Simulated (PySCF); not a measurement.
**Fl¹⁰⁰⁺ (flerovium, charge +100): Hartree-Fock from Schrödinger to Dirac-Coulomb-Breit**

Occupied: 1s1/2, 2s1/2, 2p1/2, 2p3/2, 3s1/2, 3p1/2. Hartree-Fock calculated with PySCF 2.14 in an even-tempered Gaussian basis (18 s from 23 bohr⁻², ratio 2.3; 17 p from 27 bohr⁻², ratio 2.3), Gaussian nucleus throughout. NR is non-relativistic, sf-X2C the spin-free one-electron X2C Hamiltonian, X2C adds the bare one-electron spin-orbit term, X2C-SNSO screens it by Boettger's factors, DC is four-component Dirac-Coulomb, and the Gaunt and Breit terms are added at first order (total energies over the DC spinors, levels after relaxing the spinors in that mean field). QED terms are absent. Levels marked empty are virtual spinors of this ion; the basis has s and p functions only, so 3d, which can lie below the n = 4 levels, is absent.

```json
{"Hamiltonian": "X2C", "E (hartree)": "-33948.0050"}
{"Hamiltonian": "X2C-SNSO", "E (hartree)": "-33927.2221"}
{"Hamiltonian": "DC", "E (hartree)": "-33970.9665"}
{"Hamiltonian": "DC+Gaunt", "E (hartree)": "-33898.2942"}
{"Hamiltonian": "DC+Breit", "E (hartree)": "-33904.0865"}
```

| level (eV) | X2C | X2C-SNSO | DC | DC+Gaunt | DC+Breit |
| --- | --- | --- | --- | --- | --- |
| 1s1/2 | -212843.7 | -212860.9 | -213335.9 | -212209.9 | -212276.7 |
| 2s1/2 | -52371.0 | -52376.4 | -52474.0 | -52317.4 | -52332.9 |
| 2p1/2 | -51714.9 | -51431.3 | -51560.0 | -51304.1 | -51321.7 |
| 2p3/2 | -39173.9 | -39217.4 | -39263.6 | -39140.8 | -39159.0 |
| 3s1/2 | -20709.8 | -20711.5 | -20735.3 | -20695.0 | -20700.0 |
| 3p1/2 | -20447.8 | -20374.3 | -20409.1 | -20343.8 | -20350.0 |
| 3p3/2 (empty) | -16794.7 | -16807.4 | -16818.5 | -16786.9 | -16793.3 |
| 4s1/2 (empty) | -10720.2 | -10720.7 | -10729.6 | -10714.5 | -10716.7 |

How large are the two-electron picture-change error of X2C and the Breit correction in the total energy?

X2C-1e lies 22.9616 hartree above Dirac-Coulomb; Gaunt adds 72.6723 and the full Breit term 66.8801 hartree.

```tsv
interval (eV)	X2C	X2C-SNSO	DC	DC+Gaunt	DC+Breit
2p3/2 − 2p1/2	12540	12210	12300	12160	12160
```

Weight of the small component: 1s1/2 0.216, 2s1/2 0.0542, 2p1/2 0.0549, 2p3/2 0.0412, 3s1/2 0.0210, 3p1/2 0.0210, 3p3/2 0.0172, 4s1/2 0.0107.

The whole ladder took 160 s of wall time on 1 thread of Neoverse-V1 (shared host), launched as `OMP_NUM_THREADS=1 python relrun3.py TASK.json OUT` (a driver that calls PySCF for each Hamiltonian).
